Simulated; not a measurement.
Reactions of CH$_{8}$FNSi$_{2}$ (`N[SiH2]C(F)[SiH3]`).

Isolated molecules relaxed with PBE0-D4/def2-TZVP; ΔE leaves out vibrations. CBS: MP2 limit from def2 TZ/QZ plus the TZ coupled-cluster correction, frozen cores. This one scheme is used for every species. Functionals use def2-TZVPP. For Ga, Ge outer-core shells are correlated without core-valence functions, which leaves a few kJ/mol of doubt a bond. Scalar relativity is left out up to krypton. One conformer a species, not always the lowest.

```csv
reaction,CCSD(T)/CBS(def2) (kJ/mol)
`N[SiH2]C(F)[SiH3]` + H₂O → `N[SiH2]C(O)F` + SiH₄,38
`N[SiH2]C(F)[SiH3]` + H₂S → `FC([SiH3])[SiH2]S` + NH₃,?
`N[SiH2]C(F)[SiH3]` + `N=C(F)S` → `N=C(F)S[SiH2]N` + `FC[SiH3]`,-74
`N[SiH2]C(F)[SiH3]` + H₂O → `OC(F)[SiH3]` + `N[SiH3]`,55
`N[SiH2]C(F)[SiH3]` → `FC[SiH3]` + `N[SiH]`,?
`N[SiH2]C(F)[SiH3]` + `[F][GeH2][CH2]Cl` → `F[SiH2]C(F)[SiH3]` + `[NH2][GeH2][CH2]Cl`,?
`N[SiH2]C(F)[SiH3]` → `F[SiH2]NC[SiH3]`,-181
`N[SiH2]C(F)[SiH3]` + `[OH][Ga]([OH])[SH]` → `[OH][Ga]([SH])[O][SiH3]` + `N[SiH2]CF`,-110
`N[SiH2]C(F)[SiH3]` + `C=N` → `C=NC(F)[SiH2]N` + SiH₄,4
`N[SiH2]C(F)[SiH3]` + `N[Si](O)(O)O` → `N[SiH2]O[Si](N)(O)O` + `FC[SiH3]`,-135
```

(1) Fill in the missing values. (Best estimate.)

Largest T1 diagnostic: 0.015, for `N[SiH]`.

## Answers

(1) The program gave: `N[SiH2]C(F)[SiH3]` + H₂S → `FC([SiH3])[SiH2]S` + NH₃: -11.1 kJ/mol; `N[SiH2]C(F)[SiH3]` → `FC[SiH3]` + `N[SiH]`: +150.0 kJ/mol; `N[SiH2]C(F)[SiH3]` + `[F][GeH2][CH2]Cl` → `F[SiH2]C(F)[SiH3]` + `[NH2][GeH2][CH2]Cl`: -31.1 kJ/mol.

Wall-clock times of runs on species here (3 to 15 atoms): PBE0-D4/def2-TZVPP single point (24 runs), 0.2 to 5.5 s each on 2 to 4 threads, plus one NVIDIA H100 GPU for 2 of the runs; CCSD(T)/def2-TZVPP single point (24 runs), 0.3 s to 6.7 min each on 2 to 4 threads, plus one NVIDIA H100 GPU for 3 of the runs. They ran on various AMD EPYC, Arm Neoverse and Intel Xeon processors (where recorded). Some hosts and some GPUs were shared, so the times are rough. The program was a development build.
